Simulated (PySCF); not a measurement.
## Orbital picture of AtF⁻

BHandHLYP at R = 2.431 Å; basis At aug-cc-pVDZ-PP with ECP60, F aug-cc-pVDZ; scalar-relativistic core potentials; PySCF 2.14. State: ²Σ⁺ (doublet), unpaired electrons σ ↑. Only the outer orbitals are listed, counted within each symmetry, core potentials removing the inner ones.

```csv
spin,orbital,occ.,ε (eV),on At (%),main shells (%)
α,5σ,1,-27.60,0,100 F s
α,6σ,1,-17.26,99,99 At s
α,7σ,1,-7.29,16,"84 F p, 15 At p"
α,3π,1,-5.80,4,96 F p
α,3π,1,-5.80,4,96 F p
α,4π,1,-2.91,97,96 At p
α,4π,1,-2.91,97,96 At p
α,8σ,1,-2.19,89,"86 At p, 13 F p"
α,9σ,0,4.90,108,"83 At s, 26 At p"
β,5σ,1,-26.52,0,100 F s
β,6σ,1,-16.42,98,98 At s
β,3π,1,-5.45,4,96 F p
β,3π,1,-5.45,4,96 F p
β,7σ,1,-4.62,27,"72 F p, 26 At p"
β,4π,1,-2.63,97,96 At p
β,4π,1,-2.63,97,96 At p
β,8σ,0,2.65,86,"82 At p, 19 F p"
```

Question: Which are the highest filled and the lowest empty level, where do they sit, and how wide is the gap?

Answer: Highest filled α 8σ at -2.19 eV (in %: 86 At p, 13 F p); lowest empty β 8σ at 2.65 eV (in %: 82 At p, 19 F p); the gap at BHandHLYP is 4.84 eV. An empty level above zero is unbound, and its energy depends on the basis.

* bond order (Mayer): 0.27
* ⟨S²⟩: 0.757
* charge on At (Mulliken, basis-dependent): -0.33
* charge on At (Löwdin, basis-dependent): -0.26
* dipole moment (positive dipole points towards F; it is taken about the centre of mass and depends on that origin): -4.58 D

Shares are Mulliken populations and can fall outside 0 to 100 %.

Spin–orbit coupling is left out, which matters for elements this heavy, above all for dissociation energies. The state is the lowest determinant that a PBE0 search found; another state may lie lower at other levels.
